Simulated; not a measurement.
Reactions of `[SiH3][O][Cd][O][SiH3]`.

Calculated with an electronic-structure code (gas phase, PBE0-D4/def2-TZVP geometries, no zero-point term in ΔE). CBS: MP2 limit from def2 TZ/QZ plus the TZ coupled-cluster correction, frozen cores. This one scheme is used for every species. Functionals use def2-TZVPP. Elements past krypton have def2 core potentials. For As, Br, Cd outer-core shells are correlated without core-valence functions, which leaves a few kJ/mol of doubt a bond. Scalar relativity is left out up to krypton. Each species was taken in one conformer, which may not be the lowest.

```tsv
reaction	PBE-D4 (kcal/mol)	ωB97M-V (kcal/mol)
`[SiH3][O][Cd][O][SiH3]` + HCl → `[SiH3][O][Cd][Cl]` + `O[SiH3]`	-21.8	-23.2
`[SiH3][O][Cd][O][SiH3]` + `C[SiH2]N` → `C[SiH2]N[SiH3]` + `[OH][Cd][O][SiH3]`	9.4	11.7
`[SiH3][O][Cd][O][SiH3]` + `FBOCF` → `[F][Cd][O][SiH3]` + `FCOBO[SiH3]`	-0.4	0.1
`[SiH3][O][Cd][O][SiH3]` + `N=CS` → `N=C([SiH3])S` + `[OH][Cd][O][SiH3]`	22.6	27.7
`[SiH3][O][Cd][O][SiH3]` + `[SiH3][SiH2]Cl` → `[SiH3][O][Cd][Cl]` + `[SiH3]O[SiH2][SiH3]`	-21.2	-24.2
`[SiH3][O][Cd][O][SiH3]` + `C=C(O)Cl` → `C=C(Cl)O[SiH3]` + `[OH][Cd][O][SiH3]`	2.8	4.5
`[SiH3][O][Cd][O][SiH3]` + `C[AsH]C` → `C[As](C)[SiH3]` + `[OH][Cd][O][SiH3]`	12.9	19.1
`[SiH3][O][Cd][O][SiH3]` + H–F → `[F][Cd][O][SiH3]` + `O[SiH3]`	-3.0	-2.5
`[SiH3][O][Cd][O][SiH3]` + HBr → `[SiH3][O][Cd][Br]` + `O[SiH3]`	-27.2	-29.0
`[SiH3][O][Cd][O][SiH3]` + `[OH][Cd][OH]` → 2 `[OH][Cd][O][SiH3]`	-0.5	-0.6
```

Task: Give the CCSD(T)/CBS values in the same order. (Best estimate.)

Result: Computed: -22.6, 11.4, 0.3, 26.7, -24.2, 4.0, 18.3, -0.7, -28.8, -0.4 kcal/mol.

Largest T1 diagnostic: 0.017, for `[OH][Cd][OH]`.

Wall-clock times of runs on species here (2 to 13 atoms): PBE-D4/def2-TZVPP single point (22 runs), 0.2 to 4.2 s each on 2 to 4 threads, plus one NVIDIA H100 GPU for one of the runs; PBE0-D4/def2-TZVP vibrational analysis (20 runs), 1.2 s to 3.1 min each on 2 to 4 threads, plus one NVIDIA H100 GPU for one of the runs. They ran on various AMD EPYC, Arm Neoverse and Intel Xeon processors (where recorded). Some hosts and some GPUs were shared, so the times are rough. The program was a development build.
